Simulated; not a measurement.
Input for the program:
Input:
```yaml
crystal:
  periodic: [false, false, false]
  atoms:
    - {symbol: C, position_ang: [-0.00000000, -0.00000000, -0.71786075]}
    - {symbol: C, position_ang: [0.00000000, 0.00000000, 0.45571621]}
    - {symbol: H, position_ang: [0.00000000, 0.00000000, 1.57286727]}
basis:
  gaussian:
    orbitals: def2-TZVP
hamiltonian:
  xc: hf
total_charge: 1
```

Problem. What total energy does the program with HF/def2-TZVP give?

Solution. -75.681873 Ha. This is a closed-shell singlet determinant of C2H+ with five σ orbitals and only one of the two π bonding orbitals doubly filled, so it breaks the axial symmetry. It is not the ion's ground state, which is a triplet.

Problem. Give the number of basis functions at the level HF/def2-TZVP.

Solution. 68
